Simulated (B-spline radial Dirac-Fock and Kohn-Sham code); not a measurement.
ΔSCF core binding energies without Breit or QED terms, calculated with a B-spline atomic structure program.

A sound run for the Bk atom in the configuration [Rn] 5f9 7s2: The ground state converged in 13 iterations, with total energy -32183.53458 Ha, virial ratio 1.79364 and highest orbital energy -5.34 eV. ΔSCF binding energies: K (1s) 132441.7 eV, L3 (2p3/2) 19508.1 eV, M5 (3d5/2) 4140.3 eV.

A second run, with one unsound setting: The ground state had not converged after 58 iterations, with total energy -32177.20863 Ha, virial ratio 1.79156 and highest orbital energy 46.37 eV. ΔSCF binding energies: K (1s) 132487.1 eV, L3 (2p3/2) 19549.4 eV, M5 (3d5/2) 4174.1 eV (not all states converged, so these are not final).

```
iter   energy (Ha)        error
   1   -32154.93297663  4.54e+00
   2   -32170.82523775  8.61e-01
   3   -32170.98006779  8.51e-01
   4   -32171.13310319  8.42e-01
   5   -32171.28436357  8.32e-01
   6   -32171.43386830  8.22e-01
   7   -32171.58163662  8.13e-01
   8   -32171.72768753  8.04e-01
   9   -32171.87203983  7.94e-01
  17   -32172.96790398  7.31e-01
  25   -32173.96529612  6.90e-01
  33   -32174.87260149  6.50e-01
  41   -32175.69753240  6.12e-01
  49   -32176.44717771  5.83e-01
  57   -32177.12804934  5.58e-01
  58   -32177.20862594  5.54e-01
```

Problem. Which fault fits the second run best?
A. damping too heavy
B. overfilled shell
C. functional not served
D. nuclear radius in wrong units

Solution. A. The input had damp = 0.995; ndamp = 100: damp is so close to 1 that the orbitals hardly move in each step.
